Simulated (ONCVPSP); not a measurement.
**Building the ONCV potential for Te (PBEsol, scalar-relativistic).**

Input for ONCVPSP 4.0.1:

```
# ATOM AND REFERENCE CONFIGURATION
# atsym  z   nc   nv     iexc    psfile
  Te 52.00    8    3  -116133      upf
#
#   n    l    f
    1    0    2.00
    2    0    2.00
    2    1    6.00
    3    0    2.00
    3    1    6.00
    3    2   10.00
    4    0    2.00
    4    1    6.00
    4    2   10.00
    5    0    2.00
    5    1    4.00
#
# PSEUDOPOTENTIAL AND OPTIMIZATION
# lmax
    2
#
#   l,   rc,      ep,       ncon, nbas, qcut
    0    1.70    0.00    4    7    4.00
    1    1.85    0.00    4    8    5.10
    2    1.25    0.00    3    8   11.10
#
# LOCAL POTENTIAL
# lloc, lpopt,  rc(5),   dvloc0
    4    1    1.00    0.00
#
# VANDERBILT-KLEINMAN-BYLANDER PROJECTORs
# l, nproj, debl
    0    2    3.90
    1    2    0.50
    2    2    3.00
#
# MODEL CORE CHARGE
# icmod, fcfact, rcfact
    1    0.25    0.00
#
# LOG DERIVATIVE ANALYSIS
# epsh1, epsh2, depsh
   -3.00    5.00    0.02
#
# OUTPUT GRID
# rlmax, drl
    6.00    0.01
#
# TEST CONFIGURATIONS
# ncnf
    4
# nvcnf
#   n    l    f
    3
    4    2   10.00
    5    0    2.00
    5    1    3.00
#
    3
    4    2   10.00
    5    0    2.00
    5    1    2.00
#
    3
    4    2   10.00
    5    0    2.00
    5    1    1.00
#
    3
    4    2    9.00
    5    0    2.00
    5    1    5.00
#
```

Command:

```bash
oncvpsp.x < Te.dat > Te.out
```

Output (shortened: citation, most of the input echo, consistency checks and plot data are left out):

```
ONCVPSP  (Optimized Norm-Conservinng Vanderbilt PSeudopotential)
scalar-relativistic version 4.0.1

#   n    l    f        energy (Ha)
    1    0    2.00    -1.1617664E+03
    2    0    2.00    -1.7816620E+02
    2    1    6.00    -1.5996305E+02
    3    0    2.00    -3.5446442E+01
    3    1    6.00    -2.9530318E+01
    3    2   10.00    -2.0579464E+01
    4    0    2.00    -6.0322606E+00
    4    1    6.00    -4.1979854E+00
    4    2   10.00    -1.5283290E+00
    5    0    2.00    -5.5683055E-01
    5    1    4.00    -2.1931859E-01

Reference configufation results
  iterations    25
  all-electron total energy (Ha)   -6.79158533D+03

Begin loop to  construct optimized pseudo wave functions
and semi-local pseudopoentials for all angular momenta

   Wellstate for l =  0  n =  7
     eigenvalue =   3.3432
     asymptotic potential =   3.8432
     half-point radius =  3.1179

Calculating optimized projector #   1

 for l=   0

    Fraction of norm inside rc  0.313551
    Optimizing pswf for qcut=   4.01 a_B^-1,  ecut=   8.05 Ha
    Residual kinetic energy error=  6.54D-04 Ha
 ERROR pspot:  first pseudo wave function has node,          program will stop
 ERROR pspot: try changing psp parameters for this l
```

The run stopped because the optimised pseudo-wave of the first projector has a node, so the radial equation cannot be inverted for a potential.

The run took about 0.3 s on one core of a shared server CPU.
